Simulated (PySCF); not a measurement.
Ionisation energy of Ra⁺ by level of theory

Ra⁺ [Rn] 7s1 (2S) → Ra²⁺ [Rn] (1S), as a difference of total energies. Computed with PySCF 2.14 in ANO-RCC-VTZP, with scalar relativity by spin-free X2C-1e. The calculations carry no spin-orbit coupling.

| method | ionisation energy (eV) |
| --- | --- |
| UHF | 9.438 |
| PBEsol | 10.224 |
| CAM-B3LYP | 10.220 |
| MN15 | 10.173 |

For comparison: 10.147 eV (measured; NIST Atomic Spectra Database, ionization energies).
